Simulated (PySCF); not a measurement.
Predicted microwave data (wB97X-D/def2-SVPD in PySCF (dipole) on a GFN2-xTB geometry, gas phase) for one isomer of C2H10OSi4:

* Rotational constants: A = 1565, B = 712.3, C = 548.2 MHz
* Dipole components: |μa| = 0.05 D, |μb| = 0.47 D, |μc| = 0.45 D
* Inertial defect: -110.67 u·Å²
* κ: -0.68

**Question.** Which structure is it? (One computed conformer of each.)
A. `[CH:1]#[C:2][Si@@H:3]([SiH3:4])[O:5][SiH2:6][SiH3:7]` with C2–Si3–O5–Si6 -52°, Si3–O5–Si6–Si7 64°
B. `[CH:1]#[C:2][Si@@H:3]([O:4][SiH3:5])[SiH2:6][SiH3:7]` with C2–Si3–O4–Si5 54°, C2–Si3–Si6–Si7 57°
C. `[CH:1]#[C:2][SiH2:3][O:4][SiH:5]([SiH3:6])[SiH3:7]` with C2–Si3–O4–Si5 -53°, Si3–O4–Si5–Si6 -63°

**Answer.** A. It is C#C[Si@@H]([SiH3])O[SiH2][SiH3], an asymmetric top, point group C1. The candidates at the same level (rigid rotor, commonest isotopes):

```csv
SMILES,A (MHz),B (MHz),C (MHz),μa (D),μb (D),μc (D),Δ (u·Å²),point group,rotor
C#C[Si@@H]([SiH3])O[SiH2][SiH3],1565,712.3,548.2,0.05,0.47,0.45,-110.67,C1,asymmetric top
C#C[Si@@H](O[SiH3])[SiH2][SiH3],1734,608.1,487.0,0.04,0.32,0.58,-84.91,C1,asymmetric top
C#C[SiH2]O[SiH]([SiH3])[SiH3],1345,793.9,594.7,0.46,0.27,0.36,-162.50,C1,asymmetric top
```

`C#C[SiH2]O[SiH]([SiH3])[SiH3]` has A 14 % too low; `C#C[Si@@H](O[SiH3])[SiH2][SiH3]` has B 15 % too low. No structure here is proved a minimum.

Timing: 3 timed runs behind this (TDDFT wB97X-D/def2-SVPD; inputs of 17 atoms) took 71 s to 2 min of wall time each, on one thread of Arm Neoverse N1 or Arm Neoverse V1. The hosts were shared with other jobs, which can slow a run.
